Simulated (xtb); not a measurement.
HGe, charge +1, singlet, from a rough starting geometry (a state made from the parent by changing its charge); GFN2-xTB run with xtb.

Input for xtb:
```
$ xtb mol.xyz --gfn 2 --chrg 1 --opt vtight --json

# file mol.xyz
2

Ge     0.01120817    -0.02112828    -0.79970358
H     -0.06787587     0.07892034     0.88012850
```

The log (banner, timings and long lists left out):

```
   ID    Z sym.   atoms
    1   32 Ge     1
    2    1 H      2

           -------------------------------------------------
          |                Calculation Setup                |
           -------------------------------------------------

           -------------------------------------------------
          |                 G F N 2 - x T B                 |
           -------------------------------------------------

          ...................................................
          :                      SETUP                      :
          :.................................................:
          :  # basis functions                  11          :
          :  # atomic orbitals                  10          :
          :  # shells                            4          :
          :  # electrons                         4          :
          :  max. iterations                   250          :
          :  Hamiltonian                  GFN2-xTB          :
          :  restarted?                      false          :
          :  GBSA solvation                  false          :
          :  PC potential                    false          :
          :  electronic temp.          300.0000000     K    :
          :  accuracy                    1.0000000          :
          :  -> integral cutoff          0.2500000E+02      :
          :  -> integral neglect         0.1000000E-07      :
          :  -> SCF convergence          0.1000000E-05 Eh   :
          :  -> wf. convergence          0.1000000E-03 e    :
          :  Broyden damping             0.4000000          :
          :  net charge                          1          :
          :  unpaired electrons                  0          :
          ...................................................

 iter      E             dE          RMSdq      gap      omega  full diag
   1     -1.8804109 -0.188041E+01  0.440E+01    1.29       0.0  T
   2     -1.9059987 -0.255878E-01  0.232E+01    2.06       1.0  T
   3     -1.9061904 -0.191633E-03  0.320E+00    2.26       1.0  T
   4     -1.9064868 -0.296477E-03  0.245E-01    2.12       1.0  T
   5     -1.9064871 -0.259996E-06  0.761E-02    2.12       1.0  T
   6     -1.9064871 -0.170786E-07  0.628E-03    2.12      11.3  T
   7     -1.9064871 -0.318378E-08  0.320E-04    2.12     221.1  T
   8     -1.9064871 -0.366418E-11  0.152E-04    2.12     464.4  T

   *** convergence criteria satisfied after 8 iterations ***

         :::::::::::::::::::::::::::::::::::::::::::::::::::::
         ::                     SUMMARY                     ::
         :::::::::::::::::::::::::::::::::::::::::::::::::::::
         :: total energy              -1.905208065629 Eh    ::
         :: gradient norm              0.011828726643 Eh/a0 ::
         :: HOMO-LUMO gap              2.124505325296 eV    ::
         ::.................................................::
         :: SCC energy                -1.906487110578 Eh    ::
         :: -> isotropic ES            0.133432279164 Eh    ::
         :: -> anisotropic ES         -0.005609431156 Eh    ::
         :: -> anisotropic XC         -0.000137631764 Eh    ::
         :: -> dispersion             -0.000154413388 Eh    ::
         :: repulsion energy           0.001279044949 Eh    ::
         :: add. restraining           0.000000000000 Eh    ::
         :: total charge               1.000000000000 e     ::
         :::::::::::::::::::::::::::::::::::::::::::::::::::::

      -----------------------------------------------------------
     |                   =====================                   |
     |                        A N C O P T                        |
     |                   =====================                   |
     |               Approximate Normal Coordinate               |
     |                Rational Function Optimizer                |
      -----------------------------------------------------------
      -----------------------------------------------------------
     |                   =====================                   |
     |                        A N C O P T                        |
     |                   =====================                   |
     |               Approximate Normal Coordinate               |
     |                Rational Function Optimizer                |
      -----------------------------------------------------------

          ...................................................
          :                      SETUP                      :
          :.................................................:
          :   optimization level         verytight          :
          :   max. optcycles                   200          :
          :   ANC micro-cycles                  20          :
          :   degrees of freedom                 1          :
          :.................................................:
          :   RF solver                   davidson          :
          :   write xtbopt.log                true          :
          :   linear (good luck)              true          :
          :   energy convergence         0.1000000E-06 Eh   :
          :   grad. convergence          0.2000000E-03 Eh/α :
          :   maxmium RF displ.          1.0000000          :
          :   Hlow (freq-cutoff)         0.1000000E-01      :
          :   Hmax (freq-cutoff)         5.0000000          :
          :   S6 in model hess.         20.0000000          :
          ...................................................

generating ANC from exact Hessian ...
Using Lindh-Hessian (1995)
 Shifting diagonal of input Hessian by    0.0000000000000000
 Lowest  eigenvalues of input Hessian
    0.000000    0.000000    0.000000    0.000000    0.000000    0.183698
 Highest eigenvalues
    0.000000    0.000000    0.000000    0.000000    0.000000    0.183698

........................................................................
[...]
 * total energy  :    -1.9052081 Eh     change       -0.2664535E-12 Eh
 * total energy  :    -1.9056472 Eh     change       -0.4391389E-03 Eh
 * total energy  :    -1.9056503 Eh     change       -0.3109815E-05 Eh
 * total energy  :    -1.9056533 Eh     change       -0.3018789E-05 Eh
 * total energy  :    -1.9056533 Eh     change       -0.6354364E-09 Eh
   *** GEOMETRY OPTIMIZATION CONVERGED AFTER 5 ITERATIONS ***
[...]

 selected dihedral angles (degree)
 ---------------------------------

           -------------------------------------------------
          |                Final Singlepoint                |
           -------------------------------------------------

          ...................................................
          :                      SETUP                      :
          :.................................................:
          :  # basis functions                  11          :
          :  # atomic orbitals                  10          :
          :  # shells                            4          :
          :  # electrons                         4          :
          :  max. iterations                   250          :
          :  Hamiltonian                  GFN2-xTB          :
          :  restarted?                      false          :
          :  GBSA solvation                  false          :
          :  PC potential                    false          :
          :  electronic temp.          300.0000000     K    :
          :  accuracy                    1.0000000          :
          :  -> integral cutoff          0.2500000E+02      :
          :  -> integral neglect         0.1000000E-07      :
          :  -> SCF convergence          0.1000000E-05 Eh   :
          :  -> wf. convergence          0.1000000E-03 e    :
          :  Broyden damping             0.4000000          :
          :  net charge                          1          :
          :  unpaired electrons                  0          :
          ...................................................

 iter      E             dE          RMSdq      gap      omega  full diag
   1     -1.9077187 -0.190772E+01  0.634E-06    2.21       0.0  T
   2     -1.9077187  0.155431E-14  0.430E-06    2.21   16455.9  T
   3     -1.9077187 -0.222045E-14  0.507E-07    2.21  100000.0  T

   *** convergence criteria satisfied after 3 iterations ***

         :::::::::::::::::::::::::::::::::::::::::::::::::::::
         ::                     SUMMARY                     ::
         :::::::::::::::::::::::::::::::::::::::::::::::::::::
         :: total energy              -1.905653333816 Eh    ::
         :: gradient norm              0.000000159584 Eh/a0 ::
         :: HOMO-LUMO gap              2.207409854675 eV    ::
         ::.................................................::
         :: SCC energy                -1.907718728595 Eh    ::
         :: -> isotropic ES            0.134703427766 Eh    ::
         :: -> anisotropic ES         -0.005182394181 Eh    ::
         :: -> anisotropic XC         -0.000306212836 Eh    ::
         :: -> dispersion             -0.000152489107 Eh    ::
         :: repulsion energy           0.002065394779 Eh    ::
         :: add. restraining           0.000000000000 Eh    ::
         :: total charge               1.000000000000 e     ::
         :::::::::::::::::::::::::::::::::::::::::::::::::::::

           -------------------------------------------------
          |                Property Printout                |
           -------------------------------------------------

    * Orbital Energies and Occupations

         #    Occupation            Energy/Eh            Energy/eV
      -------------------------------------------------------------
         1        2.0000           -1.0930594             -29.7437
         2        2.0000           -0.7386807             -20.1005 (HOMO)
         3                         -0.6575599             -17.8931 (LUMO)
         4                         -0.6575599             -17.8931
         5                         -0.5593841             -15.2216
         6                         -0.4787625             -13.0278
         7                         -0.4787625             -13.0278
         8                         -0.4684880             -12.7482
         9                         -0.4684880             -12.7482
        10                          0.2016967               5.4884
      -------------------------------------------------------------
                  HL-Gap            0.0811208 Eh            2.2074 eV
             Fermi-level           -0.6981203 Eh          -18.9968 eV

     #   Z          covCN         q      C6AA      α(0)
     1  32 Ge       0.877     0.808   262.533    34.657
     2   1 H        0.877     0.192     1.144     1.674

 Mol. C6AA /au·bohr⁶  :        297.048300
 Mol. C8AA /au·bohr⁸  :      25307.316543
 Mol. α(0) /au        :         36.331575

Wiberg/Mayer (AO) data.
largest (>0.10) Wiberg bond orders for each atom

 ---------------------------------------------------------------------------
     #   Z sym  total        # sym  WBO       # sym  WBO       # sym  WBO
 ---------------------------------------------------------------------------
     1  32 Ge   0.963 --     2 H    0.963
     2   1 H    0.963 --     1 Ge   0.963
 ---------------------------------------------------------------------------

Topologies differ in total number of bonds
Writing topology from bond orders to xtbtopo.mol

molecular dipole:
                 x           y           z       tot (Debye)
 q only:       -0.009      -0.002      -0.870
   full:        0.021      -0.040      -1.516       3.855
molecular quadrupole (traceless):
                xx          xy          yy          xz          yz          zz
 q only:       -1.110      -0.006      -1.107      -0.092       0.133       2.218
  q+dip:       -2.229      -0.010      -2.223      -0.201       0.285       4.452
   full:       -0.126       0.007      -0.128       0.096      -0.092       0.253

optimized geometry written to: xtbopt.xyz

           -------------------------------------------------
          | TOTAL ENERGY               -1.905653333816 Eh   |
          | GRADIENT NORM               0.000000159584 Eh/α |
          | HOMO-LUMO GAP               2.207409854675 eV   |
           -------------------------------------------------

normal termination of xtb
```
